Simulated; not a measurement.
Start from `C[NH][Ti]([NH]C)([NH]C)[NH]C` and change one element to get `C[NH][Hf]([NH]C)([NH]C)[NH]C`.

PBE0-D4/def2-TZVP geometries, multiplicity 1. Each molecule was computed in one conformer, which needn't be the lowest.

Elements past krypton have def2 core potentials. Scalar relativity is left out up to krypton.

```json
{"property": "HOMO–LUMO gap (B3LYP/def2-TZVPP) / eV", "`C[NH][Ti]([NH]C)([NH]C)[NH]C`": "5.32"}
{"property": "HOMO–LUMO gap (PBE0/def2-TZVPP) / eV", "`C[NH][Ti]([NH]C)([NH]C)[NH]C`": "5.80"}
{"property": "HOMO energy (B3LYP/def2-TZVPP) / eV", "`C[NH][Ti]([NH]C)([NH]C)[NH]C`": "-5.93"}
{"property": "LUMO energy (PBE0/def2-TZVPP) / eV", "`C[NH][Ti]([NH]C)([NH]C)[NH]C`": "-0.34"}
{"property": "HOMO–LUMO gap (ωB97M-V/def2-TZVPP) / eV", "`C[NH][Ti]([NH]C)([NH]C)[NH]C`": "9.78"}
{"property": "LUMO energy (ωB97M-V/def2-TZVPP) / eV", "`C[NH][Ti]([NH]C)([NH]C)[NH]C`": "1.30"}
```

(1) Give the same properties after the change, and the shifts. (Estimate.)

## Answers

(1) Computed: 
```json
{"property": "HOMO–LUMO gap (B3LYP/def2-TZVPP) / eV", "`C[NH][Hf]([NH]C)([NH]C)[NH]C`": "5.87", "shift": "0.55"}
{"property": "HOMO–LUMO gap (PBE0/def2-TZVPP) / eV", "`C[NH][Hf]([NH]C)([NH]C)[NH]C`": "6.35", "shift": "0.55"}
{"property": "HOMO energy (B3LYP/def2-TZVPP) / eV", "`C[NH][Hf]([NH]C)([NH]C)[NH]C`": "-5.83", "shift": "0.10"}
{"property": "LUMO energy (PBE0/def2-TZVPP) / eV", "`C[NH][Hf]([NH]C)([NH]C)[NH]C`": "0.30", "shift": "0.64"}
{"property": "HOMO–LUMO gap (ωB97M-V/def2-TZVPP) / eV", "`C[NH][Hf]([NH]C)([NH]C)[NH]C`": "9.90", "shift": "0.12"}
{"property": "LUMO energy (ωB97M-V/def2-TZVPP) / eV", "`C[NH][Hf]([NH]C)([NH]C)[NH]C`": "1.51", "shift": "0.21"}
```

With PBE0 the HOMO rises by 0.09 eV and the LUMO rises by 0.64 eV, so the gap widens by about 0.55 eV. PBE moves the HOMO by 0.11 eV and ωB97M-V by 0.08 eV.

B3LYP here is the variant with VWN-RPA as its local correlation; programs differ in this.

Positive LUMOs are unbound, so they and the gaps depend on the basis.

Wall-clock times of runs on species here (25 atoms): PBE0-D4/def2-TZVPP single point (2 runs), 2.2 to 2.8 s each; B97M-V/def2-TZVPP single point (2 runs), 3.7 to 4 s each; wB97M-V/def2-TZVPP single point (2 runs), 6 to 7 s each; PBE0-D4/def2-TZVP relaxation (2 runs), 13 to 59 s each. They ran on one NVIDIA H100 GPU, with 4 threads of AMD EPYC 7R13. The hosts and some GPUs were shared, so the times are rough. The program was a development build.
